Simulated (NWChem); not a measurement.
# C4H4N2; SMILES C=C=C(C#N)N

```xyz
10

C      0.8173    -2.2600     0.0089
C      0.2343    -1.0930     0.0252
C     -0.3584     0.0891    -0.0066
N     -1.7547     0.3128    -0.0889
C      0.4580     1.2746    -0.0416
N      1.1046     2.2415    -0.0414
H      1.1276    -2.7612     0.9261
H      1.0286    -2.7853    -0.9233
H     -2.2860    -0.5306     0.1016
H     -2.0645     1.0685     0.5156
```
Atoms are numbered in this order, from 1.

All runs: NWChem. Pople sets run with spherical d functions. The geometry was optimised at B3LYP/6-31G* (spherical d). B3LYP is NWChem's, with the RPA form of VWN correlation. Level: B3LYP/6-31G* with SMD (1 M gas to 1 M solution), gas-phase geometry.

Problem. Estimate the computed values for solvent water. Quantities: solvation free energy (kcal/mol); cavity-dispersion-structure term (kcal/mol); dipole in solution (D).

Solution. 
| Item | Result |
|---|---|
| solvation free energy (kcal/mol) | -4.7 |
| cavity-dispersion-structure term (kcal/mol) | 5.4 |
| dipole in solution (D) | 5.78 |
